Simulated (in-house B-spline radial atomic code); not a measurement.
**The neptunium ion Np⁶⁺: [He] 2s2 (2p1/2)1 (2p3/2)4 3s2 3p6 3d10 4s2 4p6 4d10 4f14 5s2 5p6 5d10 5f2 6s2 6p6 (with a hole in an inner shell)**

Method: Dirac-Hartree-Fock, average of the jj configuration, Fermi nucleus of rms radius 5.74355 fm. Calculated with a B-spline radial code for spherical atoms.

Z_r = [3n² - l(l+1)]/(2<r>); Z_e = n√(-2ε); the last column is Slater's effective charge. Values are occupation-weighted means over j. An effective charge above Z reflects the relativistic contraction of the inner shells.

```
shell  electrons   ε (eV)  <r> (bohr)     Z_r    Z_e  Slater
   1s          2  -120210     0.01343  111.70  93.99   92.70
   2s          2   -22988     0.05537  108.36  82.21   89.20
   2p          5   -18968     0.05299   94.35  74.68   89.20
   3s          2  -6011.8      0.1436   94.01  63.06   82.60
   3p          6  -5005.6      0.1469   85.11  57.54   82.60
   3d         10  -3991.9      0.1349   77.83  51.39   72.85
   4s          2  -1658.4      0.3111   77.15  44.16   66.25
   4p          6  -1317.8       0.332   69.28  39.37   66.25
   4d         10  -930.69      0.3452   60.84  33.08   54.85
   4f         14  -538.44      0.3396   53.00  25.16   43.45
   5s          2  -448.64       0.646   58.05  28.71   36.35
   5p          6  -336.68      0.7166   50.93  24.87   36.35
   5d         10   -201.6      0.8323   41.45  19.25   22.85
   6s          2  -130.94       1.364   39.60  18.61   14.55
   6p          6  -96.786       1.572   33.72  16.00   14.55
   5f          2  -84.741       1.121   28.10  12.48   15.65
```

The least bound orbital is 5f7/2 at -84.18 eV, while the most diffuse is 6p3/2 (<r> = 1.624 bohr against 1.128 bohr): energy order and size order differ. The part-filled 2p shell lies below the filled 6p shell in orbital energy.

For the 1s electron the small component carries 13.1 % of the norm, the zero-frequency Breit interaction raises the level by 499.2 eV, self-energy by 366.1 eV, and vacuum polarisation lowers it by 92.8 eV.

Cost: the calculation behind this needed 1.4 s (wall time) on one thread (processor not recorded).
